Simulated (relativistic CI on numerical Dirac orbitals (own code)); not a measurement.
Method of calculation: Dirac-Coulomb-Breit CI, separate exchange-only KLI orbitals for each configuration, model QED (radiative potential, 1s self-energy scaled to tabulated hydrogen-like ionisation energies up to Z = 110 and extrapolated), unscaled Slater integrals (own radial code, finite nucleus).

Configurations in the expansion (outside the closed core [Ne]): 3s, 3p, 3d, 4s, 4p, 4d, 4f, 5s, 5p, 5d, 5f, 5g, 6s, 6p, 6d, 7s, 7p. Levels of other configurations are missing.

At this charge energies of transitions that change n are usually good to better than 1 %, and those within a shell (Δn = 0) to a few per cent.

Outline of the computed level scheme of Og CVIII. Lowest level of each configuration: 3s ²S1/2 at 0.0 eV; 3p ²P°1/2 at 292.7 eV; 3d ²D3/2 at 4821.7 eV; 4s ²S1/2 at 11150.1 eV; 4p ²P°1/2 at 11266.0 eV; 4d ²D3/2 at 13091.7 eV; 4f ²F°5/2 at 13453.0 eV; 5s ²S1/2 at 15961.0 eV; 5p ²P°1/2 at 16017.4 eV.

Some strong electric-dipole decays among the lowest 15 levels: 4f ²F°5/2 → 3d ²D3/2 (1.9e+15 s⁻¹); 4f ²F°7/2 → 3d ²D5/2 (1.9e+15 s⁻¹); 4d ²D5/2 → 3p ²P°3/2 (9.2e+14 s⁻¹); 4p ²P°1/2 → 3s ²S1/2 (7.8e+14 s⁻¹); 4s ²S1/2 → 3p ²P°3/2 (6.7e+14 s⁻¹); 5p ²P°1/2 → 3s ²S1/2 (4.0e+14 s⁻¹); 4d ²D3/2 → 3p ²P°1/2 (3.9e+14 s⁻¹); 3p ²P°3/2 → 3s ²S1/2 (2.9e+14 s⁻¹).

The calculation behind this took 1.3 s (wall time) on one thread (processor not recorded).
